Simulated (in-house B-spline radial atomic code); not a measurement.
## One electron outside the [He] 2s2 2p6 core: Hs⁹⁷⁺

Computed with a B-spline radial code for spherical atoms, no-pair Dirac-Coulomb Hamiltonian, finite nucleus. Rungs: frozen-core Dirac-Hartree-Fock (DHF); Brueckner orbitals from the second-order correlation potential; the same with the Coulomb interaction screened by the core and the hole-particle interaction summed; Breit and QED terms from differences of relaxed Dirac-Fock atoms, where computed. Partial waves beyond l = 6 are extrapolated. The tables show a selection of states; those near core-excited levels, with erratic corrections or far from their DHF start are never shown.

Command:
```bash
python run_mb.py task.json out
```
Settings (nuclear radius in fm, box in bohr, cutoff in hartree):
```
basis_form          2
Z                   108
core_configuration  [He] 2s2 2p6
rms_radius          5.96664
mass_number         269
speed_of_light      137.036
box_radius          2.155
lmax                6
intervals           55
virtual_cutoff      23328.0
```

Cost of the run: 33 s on 1 thread of Intel(R) Xeon(R) Platinum 8259CL CPU @ 2.50GHz, with other jobs on the host.

Removal energies (eV):

```json
{"state": "3s1/2", "DHF": "18484.6", "second order": "18485.9", "screened": "18485.9", "Breit + QED": "-50.8", "final": "18435.1"}
{"state": "3p1/2", "DHF": "18190.2", "second order": "18192", "screened": "18192", "Breit + QED": "-51.9", "final": "18140.1"}
{"state": "3p3/2", "DHF": "15657.5", "second order": "15658.5", "screened": "15658.5", "Breit + QED": "-23.4", "final": "15635.2"}
{"state": "3d3/2", "DHF": "15350.3", "second order": "15351.7", "screened": "15351.7", "Breit + QED": "-17.1", "final": "15334.6"}
{"state": "3d5/2", "DHF": "14866.2", "second order": "14867.3", "screened": "14867.3", "Breit + QED": "-9.04", "final": "14858.2"}
{"state": "4s1/2", "DHF": "9858.97", "second order": "?", "screened": "?", "Breit + QED": "?", "final": "?"}
{"state": "4p1/2", "DHF": "9740.37", "second order": "9741.15", "screened": "9741.14", "Breit + QED": "-19.7", "final": "9721.45"}
{"state": "4p3/2", "DHF": "8709.33", "second order": "8709.84", "screened": "8709.84", "Breit + QED": "-9.5", "final": "8700.34"}
{"state": "4d3/2", "DHF": "8592.81", "second order": "8593.35", "screened": "8593.35", "Breit + QED": "-6.68", "final": "8586.67"}
{"state": "4d5/2", "DHF": "8383.74", "second order": "?", "screened": "?", "Breit + QED": "?", "final": "?"}
```

What does correlation do to 4d5/2?

It adds 0.3882 eV to the removal energy in second order and 0.3864 eV with screening; Breit and QED add -3.45 eV, for a final 8380.68 eV.

What does correlation do to 4s1/2?

It adds 0.5772 eV to the removal energy in second order and 0.5707 eV with screening; Breit and QED add -19.5 eV, for a final 9840.03 eV.

How does the lowest state compare with the NIST ionisation energy?

3s1/2 is bound by 18435.1 eV, without recoil; NIST lists 18400 ± 400 eV (tabulated theory), a difference of +35 eV.

Electric-dipole lines from 3s1/2 (reduced matrix elements in atomic units, length form, static core polarisation, sign of DHF taken positive):

```json
{"upper": "3p1/2", "DHF": "0.08191", "+ core polarisation": "0.08142", "+ Brueckner": "0.08141", "λ (nm)": "4.2038", "A (s⁻¹)": "9.04e+10"}
```

Magnetic hyperfine constants per unit nuclear g factor (MHz, nucleus as a uniformly magnetised ball; they apply to isotopes with nuclear spin):

```csv
state,DHF,+ core polarisation,+ Brueckner
3s1/2,5.371e+07,5.463e+07,5.465e+07
3p1/2,2.22e+07,2.255e+07,2.256e+07
3p3/2,868400,866800,867000
4s1/2,2.138e+07,2.171e+07,2.171e+07
4p1/2,9.042e+06,9.165e+06,9.168e+06
4p3/2,368300,364300,364400
```
